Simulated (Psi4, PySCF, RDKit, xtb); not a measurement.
Torsional profile of SMILES [SiH3]c1cccc(-c2ccccc2)c1 (C₁₂H₁₂Si). Scanned: dihedral C5–C6–C7–C8; all other coordinates were relaxed at GFN2-xTB. Points at φ and −φ are mirror images. Heavy atoms are numbered in the order of the SMILES [SiH3]c1cccc(-c2ccccc2)c1, hydrogens after them in the order of the atoms that carry them; the mirror image has the same energies with the sign of each dihedral reversed.

GFN1-xTB // GFN2-xTB (xtb); MMFF94 // GFN2-xTB (RDKit); RHF/3-21G = restricted Hartree-Fock/3-21G, density fitting // GFN2-xTB in PySCF; PBE-D3(BJ)/def2-SVP // GFN2-xTB (Psi4).

Energies relative to the lowest point of each profile, in eV:

```json
[
 {"φ / °": "-140", "GFN1-xTB": "0.000", "MMFF94": "0.023", "RHF/3-21G": "0.007"},
 {"φ / °": "-120", "GFN1-xTB": "0.025", "MMFF94": "0.001", "RHF/3-21G": "0.000"},
 {"φ / °": "-80", "GFN1-xTB": "0.066", "MMFF94": "0.009", "RHF/3-21G": "0.023"},
 {"φ / °": "-60", "GFN1-xTB": "0.026", "MMFF94": "0.000", "RHF/3-21G": "0.000"},
 {"φ / °": "0", "GFN1-xTB": "0.084", "MMFF94": "0.210", "RHF/3-21G": "0.173"},
 {"φ / °": "20", "GFN1-xTB": "0.035", "MMFF94": "0.115", "RHF/3-21G": "0.089"},
 {"φ / °": "40", "GFN1-xTB": "0.000", "MMFF94": "0.023", "RHF/3-21G": "0.007"},
 {"φ / °": "80", "GFN1-xTB": "0.066", "MMFF94": "0.009", "RHF/3-21G": "0.023"},
 {"φ / °": "120", "GFN1-xTB": "0.025", "MMFF94": "0.001", "RHF/3-21G": "0.000"},
 {"φ / °": "140", "GFN1-xTB": "0.000", "MMFF94": "0.023", "RHF/3-21G": "0.007"},
 {"φ / °": "160", "GFN1-xTB": "0.035", "MMFF94": "0.117", "RHF/3-21G": "0.089"},
 {"φ / °": "180", "GFN1-xTB": "0.084", "MMFF94": "0.210", "RHF/3-21G": "0.173"}
]
```

Task: Estimate the PBE-D3(BJ)/def2-SVP values at these points.

Result: -140: 0.000; -120: 0.048; -80: 0.112; -60: 0.048; 0: 0.050; 20: 0.017; 40: 0.000; 80: 0.112; 120: 0.048; 140: 0.000; 160: 0.017; 180: 0.050 (eV).

MMFF94 has few fitted parameters for silicon.
